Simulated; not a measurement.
A geometry optimisation was started from the structure below. [W(O)F4]+ (intended: bonds W1–O2, W1–F3, W1–F4, W1–F5, W1–F6), positions of O2 and F5 exchanged.

```xyz
6

W      0.1058    -0.0602     0.0986
O      1.0579    -0.3113    -1.4918
F     -1.1295     0.6426    -1.0522
F      0.0313     1.6652     0.8173
F      1.2355    -0.7030     1.1511
F     -1.3011    -1.2333     0.4771
```
Charge +1, spin multiplicity 2.

Where does a relaxation with PBE0/def2-TZVP with def2 ECPs, unrestricted take it?

After 6 energy evaluations the energy has fallen by 24.7 kcal/mol and the intended bonds are there. The end point (C2v): minimum.

Final geometry:
```xyz
6

W     -0.0678     0.0211     0.0856
O      1.0527    -0.3282    -1.3271
F     -1.0856     0.6477    -1.2672
F      0.0361     1.5903     0.9304
F      1.3163    -0.7197     0.9767
F     -1.2517    -1.2112     0.6017
```

At the end point <S²> = 0.76. Spin–orbit coupling is left out, which matters for heavy atoms. The multiplicity was held at 2; other spin states were not compared, and one may lie lower. Bonds are judged by distance (1.2 times the sum of covalent radii, 1.32 for bridging hydrogen, 1.5 where pieces are held stiffly; atoms across a flat four-ring of two O, N, S or halogen bridges, and doubly bridged s-block atoms, are not joined).
